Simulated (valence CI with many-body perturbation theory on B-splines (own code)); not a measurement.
**Energy levels of Es⁶⁷⁺**

Level of theory: configuration interaction combined with many-body perturbation theory (CI+MBPT): four valence electrons over a frozen Dirac-Fock core [Ar] 3d10, radial functions for each j: 11 s, 11 p, 10 d, 8 f, 5 g, 2 h, with the one-electron correlation potential Σ1 (screened to all orders), the two-electron term Σ2, the three-electron term Σ3, Breit, model QED; selected single and double excitations, second order for the rest, scaled by the run's own slope (own B-spline code, finite nucleus).

The last digits are not significant, and no measured levels were compared; by estimate large intervals hold to a few tenths of a per cent, small ones and those within an open d or f shell to about a per cent. Among the levels kept, up to 540 cm⁻¹ of a level comes from second order outside the variational space, and about a tenth of that is noise between levels of different J, which matters for small intervals.

Levels 136 to 173 of 173, with energies above the lowest level, (4s^2 4p1/2^2) J=0. "Leading %" is the weight of the configuration and term that name the level; weights of strongly mixed levels are sums over their largest components and can fall short. In the jj column 3d3/2^4 stands for four electrons in 3d with j = 3/2. Lifetimes count E1, E2, E3, M1 and M2 decay at the calculated energies, and are blank where another channel may lead or the interval is too uncertain; long ones can be off by a factor of two.

```tsv
No.	Configuration	Term	J	E (Ry)	Leading %	Lifetime	Leading jj
136	4s.4p2.4f	3H°	6	127.46	63	1.90 ps	4s 4p1/2 4p3/2 4f7/2 (99 %)
137	4s.4p2.4f	3D°	1	127.59	56	141 fs	4s 4p1/2 4p3/2 4f5/2 (85 %)
138	4s.4p2.4f	3F°	2	127.70	34	327 fs	4s 4p1/2 4p3/2 4f7/2 (69 %)
139	4s.4p2.4f	3G°	5	127.78	56	1.42 ps	4s 4p1/2 4p3/2 4f7/2 (81 %)
140	4s.4p2.4f	3F°	4	127.79	53	638 fs	4s 4p1/2 4p3/2 4f7/2 (78 %)
141	4s.4p2.4f	1F°	3	128.01	43	327 fs	4s 4p1/2 4p3/2 4f7/2 (71 %)
142	4s.4p2.4f	3D°	3	128.15	29	129 fs	4s 4p1/2 4p3/2 4f5/2 (44 %)
143	4s.4p2.4f	1D°	2	128.52	44	690 fs	4s 4p1/2 4p3/2 4f7/2 (90 %)
144	4s.4p2.4f	1P°	1	128.81	43	1.09 ps	4s 4p1/2 4p3/2 4f7/2 (89 %)
145	4s.4p2.4f	1G°	4	128.97	36	193 fs	4s 4p1/2 4p3/2 4f7/2 (86 %)
146	4s.4p2.4f	3G°	5	129.01	37	183 fs	4s 4p1/2 4p3/2 4f7/2 (94 %)
147	4s.4p2.4f	3D°	3	129.04	37	152 fs	4s 4p1/2 4p3/2 4f7/2 (75 %)
148	4s.4p2.4f	3F°	4	129.13	31	120 fs	4s 4p1/2 4p3/2 4f7/2 (95 %)
149	4s.4p2.4f	3P°	2	129.28	37	179 fs	4s 4p1/2 4p3/2 4f7/2 (90 %)
150	4p4	3P	1	129.33	94	59.9 fs	4p1/2 4p3/2^3 (94 %)
151	4p4	1D	2	129.39	60	75.2 fs	4p1/2 4p3/2^3 (88 %)
152	4s.4p2.4f	3F°	3	129.56	37	125 fs	4s 4p1/2 4p3/2 4f7/2 (93 %)
153	4p2.4d2	3F	2	129.91	40	2.36 ps	4p1/2^2 4d3/2^2 (98 %)
154	4p2.4d2	3P	0	130.98	58	2.47 ps	4p1/2^2 4d3/2^2 (98 %)
155	4s.4p.4d2	5D°	4	131.07	27	326 fs	4s 4p1/2 4d5/2^2 (88 %)
156	4s.4p.4d2	3D°	2	131.48	25	389 fs	4s 4p1/2 4d5/2^2 (93 %)
157	4s.4p.4d2	3G°	5	131.76	36	419 fs	4s 4p1/2 4d5/2^2 (89 %)
158	4s2.4d.4f	3H°	4	131.89	78	85.9 fs	4s^2 4d3/2 4f5/2 (94 %)
159	4s.4p.4d2	3D°	3	132.23	26	392 fs	4s 4p1/2 4d5/2^2 (93 %)
160	4s2.4d.4f	3F°	2	132.34	54	74.7 fs	4s^2 4d3/2 4f5/2 (92 %)
161	4s.4p.4d2	3P°	0	132.52	75	427 fs	4s 4p1/2 4d5/2^2 (98 %)
162	4s.4p.4d2	3G°	4	132.77	26	335 fs	4s 4p1/2 4d5/2^2 (90 %)
163	4s.4p.4d2	3F°	2	132.77	26	365 fs	4s 4p1/2 4d5/2^2 (93 %)
164	4s.4p.4d2	3P°	1	132.90	30	341 fs	4s 4p1/2 4d5/2^2 (94 %)
165	4s2.4d.4f	3G°	3	132.95	29	148 fs	4s 4p1/2 4d5/2^2 (55 %)
166	4s2.4d.4f	3G°	3	133.00	41	104 fs	4s^2 4d3/2 4f5/2 (59 %)
167	4s.4p2.4d	3D	2	133.13	24	81.4 fs	4s 4p3/2^2 4d3/2 (95 %)
168	4s.4p2.4d	5P	1	133.19	41	85.4 fs	4s 4p3/2^2 4d3/2 (99 %)
169	4s.4p.4d2	3P°	1	133.42	47	380 fs	4s 4p1/2 4d5/2^2 (96 %)
170	4s.4p2.4d	5D	3	133.43	25	92.3 fs	4s 4p3/2^2 4d3/2 (96 %)
171	4s2.4d.4f	3D°	1	133.70	44	75.9 fs	4s^2 4d3/2 4f5/2 (94 %)
172	4s.4p2.4d	3F	4	133.85	43	89.7 fs	4s 4p3/2^2 4d3/2 (98 %)
173	4s2.4d.4f	3G°	4	134.49	34	80.6 fs	4s^2 4d3/2 4f7/2 (92 %)
```

Where two levels of one J and parity lie close, their mixing, g and order are uncertain.

The run behind this took 2.6 min on one thread of Arm Neoverse V2. The host was shared, so the time is rough.
